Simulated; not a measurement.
Trial structure: CH6F2Si2 (intended: SMILES F[SiH2][C@H](F)[SiH3]), torsions set: F1-Si2-C3-Si5 = -120 deg, Si2-C3-Si5-H9 = 60 deg.

```xyz
11

F      1.9228    -0.7453    -1.8693
Si     1.4290     0.1812    -0.5493
C      0.0681    -0.7071     0.3715
F     -0.2000    -1.9107    -0.2513
Si    -1.4755     0.3441     0.3858
H      0.9358     1.4843    -1.0197
H      2.5704     0.3896     0.3538
H      0.3931    -0.8960     1.4151
H     -1.9062     0.5962    -0.9972
H     -2.5438    -0.3613     1.1094
H     -1.1937     1.6249     1.0511
```
Charge 0, spin multiplicity 1.

Q: Does this structure survive relaxation with PBE0/def2-TZVP, restricted, and what comes out?

A: After 22 energy evaluations the energy has fallen by 7.31 kcal/mol and the intended bonds are there. The end point (C1): minimum. The set torsions now read 169, 52°.

Final geometry:
```xyz
11

F      2.6950    -0.8231    -0.8112
Si     1.4323     0.1508    -0.6938
C     -0.0042    -0.7342     0.1333
F     -0.4964    -1.7335    -0.7250
Si    -1.4421     0.4027     0.6381
H      1.0503     0.5721    -2.0602
H      1.8212     1.3082     0.1499
H      0.3618    -1.2304     1.0432
H     -1.8807     1.2244    -0.5189
H     -2.5701    -0.4329     1.1173
H     -0.9671     1.2957     1.7273
```

Another start of this set ends 0.16 kcal/mol lower at this level (same bonds; that end against this one: another conformation, F–Si–C–Si torsions, in absolute value, 47° against 169°; C1). On the way the run lingered on a plateau 2.87 kcal/mol above its end. Bonds are judged by distance (1.2 times the sum of covalent radii, 1.32 for bridging hydrogen, 1.5 where pieces are held stiffly; atoms across a flat four-ring of two O, N, S or halogen bridges, and doubly bridged s-block atoms, are not joined).
